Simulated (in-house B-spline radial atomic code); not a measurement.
Spin-orbit splittings of orbital energies (j = l + 1/2 less j = l - 1/2) and ratios of mean radii (lower j over upper j) along the 107-electron series, configuration [Rn] 5f14 6d5 7s2. Computed with a B-spline radial code for spherical atoms: Dirac-Hartree-Fock, average of the configuration, finite nuclei.

For ions that NIST doesn't list, the configuration is carried over from the isoelectronic series.

```
  ion    Z  splitting of 5d (eV)  radius ratio of 5d  splitting of 5p (eV)  radius ratio of 5p  splitting of 6d (eV)  radius ratio of 6d
   Bh  107                23.161             0.96037                155.46             0.86377                1.4082              0.9223
  Hs+  108                24.598             0.96004                165.91             0.86098                1.8507             0.93671
 Mt2+  109                26.109             0.95971                   177             0.85814                2.3412             0.94343
 Ds3+  110                27.697             0.95937                188.78             0.85523                2.8687             0.94744
 Rg4+  111                29.363             0.95903                201.31             0.85225                3.4309             0.95013
 Cn5+  112                 31.11             0.95869                214.62              0.8492                4.0274             0.95205
 Fl7+  114                34.855             0.95798                243.77             0.84286                5.3258             0.95456
 Mc8+  115                36.858             0.95761                259.73             0.83955                6.0294              0.9554
 Lv9+  116                 38.95             0.95723                276.69             0.83615                6.7708             0.95604
Ts10+  117                41.134             0.95685                294.71             0.83264                7.5509             0.95653
Og11+  118                43.412             0.95645                313.88             0.82903                8.3707              0.9569
```

Question: With what power of Z does the column «splitting of 5d (eV)» change over this range?

Answer: A fit of the logarithm of its size against log Z from Z = 107 to 118 has slope 6.42. An unscreened hydrogenic electron would give 4 at low Z; screening makes the apparent power larger near the neutral end, and relativity raises it again at high Z.

Timing: 11 timed runs behind this took 1.8 to 2.7 s of wall time each (median 2.2 s), on one thread (processor not recorded).
